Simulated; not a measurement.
Reaction (redistribution): `O=CB(F)[SiH3]` + `[OH][GaH][F]` → `O=CB(O)[SiH3]` + `[F][GaH][F]`

Computed with an electronic-structure code on PBE0-D4/def2-TZVP structures; ΔE is electronic, products minus reactants. CCSD(T)/CBS is the MP2 limit (def2-TZVPP, def2-QZVPP) plus CCSD(T) − MP2 in def2-TZVPP, frozen cores. DFT in def2-TZVPP. For Ga outer-core shells are correlated without core-valence functions, which leaves a few kJ/mol of doubt a bond. Scalar relativity is left out up to krypton. One conformer a species, not always the lowest.

```tsv
level	ΔE (kJ/mol)
LDA (SPW92)	-54.2
CAM-B3LYP-D4	-46.1
```

What does CCSD(T)/CBS give? (Estimate.)

The program gave: -41.8 kJ/mol. The listed levels differ from it by -12.4, -4.3 kJ/mol.

Largest T1 diagnostic among the species: 0.016.

In def2-TZVPP, CCSD(T) changes the Hartree–Fock value by −6.4 kJ/mol (the triples alone add −1.8 kJ/mol) and MP2 changes it by −8.1 kJ/mol. At CCSD(T), def2-SVP lies −15.0 kJ/mol from the extrapolated value and def2-TZVPP −1.4 kJ/mol.

CCSD(T)/CBS has its own doubt, a few kJ/mol and more with outer-core shells, so smaller differences from it don't rank the levels.

Wall-clock times of runs on species here (4 to 10 atoms): PBE0-D4/def2-TZVPP single point (4 runs), 0.65 to 6 s each; PBE0-D4/def2-TZVP vibrational analysis (4 runs), 9 s to 3.7 min each. They ran on 2 to 4 threads of various Arm Neoverse and Intel Xeon processors (where recorded). Some hosts were shared, and the program was a development build.
